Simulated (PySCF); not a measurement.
Compound: C₄H₁₂Si.
Atom-mapped SMILES: `[CH3:1][C:2]([CH3:3])([CH3:4])[SiH3:5]` (hydrogens: H6, H7, H8 on C1; H9, H10, H11 on C3; H12, H13, H14 on C4; H15, H16, H17 on Si5)

Computed with core-valence-separated Tamm–Dancoff BHandHLYP/aug-pcX-1 (pcseg-1 on H, def2-SVPD on Si) in PySCF, non-relativistic, gas phase, PBE0-D3(BJ)/def2-SVP geometry.

Computed carbon K-edge spectrum, Gaussian lines of 0.5 eV full width, highest printed point 100; it ends one width below the last computed root. The energies are unshifted.

(photon energy (eV), absorption): (284.8, 0), (284.9, 1), (285.0, 2), (285.1, 5), (285.2, 9), (285.3, 13), (285.4, 16), (285.5, 15), (285.6, 14), (285.7, 15), (285.8, 24), (285.9, 42), (286.0, 67), (286.1, 90), (286.2, 100), (286.3, 90), (286.4, 67), (286.5, 42), (286.6, 25)

Problem. Assign the maxima to core holes.

Solution. 2 maxima:
- 285.4 eV: C1/C3/C4 (methyl carbon), 285.42 eV, f = 0.032, sum of 3, 98 % of the height at the exact maximum
- 286.2 eV: C1/C3/C4 (methyl carbon), 286.19 eV, f = 0.096, sum of 3, 47 % of the height at the exact maximum; C1/C3/C4 (methyl carbon), 286.23 eV, f = 0.094, sum of 3, 45 % of the height at the exact maximum

Further lines of some strength in the range: C2, 286.01 eV, f = 0.022.

Roots within 0.03 eV on the same or equivalent atoms count as one line; shares under 12 % aren't listed.

Vibrational structure and lifetime widths aren't in the curve. The ionisation threshold wasn't computed; near and above it a finite basis only mimics Rydberg series and continuum.

The PySCF run behind this (17 atoms in its input) needed 24 s of wall time on one thread (processor not recorded).
